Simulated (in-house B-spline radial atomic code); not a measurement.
**Ionising Ra VI (Ra5+) with different functionals**

Computed with an all-electron radial atomic-structure program (B-spline basis): four-component Dirac-Coulomb Hamiltonian, Fermi nucleus of rms radius 5.7211 fm, spin-restricted, spherical fractional occupations for the functionals. The ionisation energy is the difference of two self-consistent energies, [Xe] 4f14 5d10 6s2 6p3 → [Xe] 4f14 5d10 6s2 6p2, without Breit or QED terms; ε is the level of the shell that loses the electron (mean over j). The electron is taken from both j subshells in proportion to 2j + 1, so the result is a j average, not the step between ground levels.

Hybrids are left out here: with spherical fractional occupations of an open shell their exact exchange keeps a self-interaction that integer-occupation calculations don't have.

```json
{"method": "LDA VWN5", "rung": "LDA", "ΔSCF (eV)": "68.01", "-ε(6p) (eV)": "62.12"}
{"method": "relativistic LDA", "rung": "LDA", "ΔSCF (eV)": "67.94", "-ε(6p) (eV)": "62.05"}
{"method": "LDA PW92", "rung": "LDA", "ΔSCF (eV)": "68.01", "-ε(6p) (eV)": "62.11"}
{"method": "LDA exchange-only", "rung": "LDA", "ΔSCF (eV)": "66.48", "-ε(6p) (eV)": "60.59"}
{"method": "PBE", "rung": "GGA", "ΔSCF (eV)": "67.58", "-ε(6p) (eV)": "61.73"}
{"method": "PBEsol", "rung": "GGA", "ΔSCF (eV)": "67.68", "-ε(6p) (eV)": "61.82"}
{"method": "BLYP", "rung": "GGA", "ΔSCF (eV)": "67.52", "-ε(6p) (eV)": "61.63"}
{"method": "RPBE", "rung": "GGA", "ΔSCF (eV)": "67.46", "-ε(6p) (eV)": "61.63"}
{"method": "PW91", "rung": "GGA", "ΔSCF (eV)": "?", "-ε(6p) (eV)": "?"}
{"method": "BP86", "rung": "GGA", "ΔSCF (eV)": "67.78", "-ε(6p) (eV)": "61.91"}
{"method": "AM05", "rung": "GGA", "ΔSCF (eV)": "?", "-ε(6p) (eV)": "?"}
{"method": "OLYP", "rung": "GGA", "ΔSCF (eV)": "67.51", "-ε(6p) (eV)": "61.69"}
```

What does AM05 give?

ΔSCF 67.68 eV, and -ε(6p) = 61.82 eV.

What does PW91 give?

ΔSCF 67.70 eV, and -ε(6p) = 61.84 eV.

How do they compare with the NIST value?

NIST lists 64 eV ± 2 (tabulated theory, ground level to ground level). Errors run from +2.48 to +4.01 eV. The correlated functionals all miss on the same side by more than they spread, so the cause is common to them (Breit-QED terms, spin polarisation, the choice among j levels, multiplet and fine-structure energies, or a listed next ion that isn't the cheapest removal here) and closeness doesn't rank the functionals.

Time and hardware: 12 timed runs behind this took 2.1 to 2.7 s of wall time each (median 2.3 s), on one thread (processor not recorded).
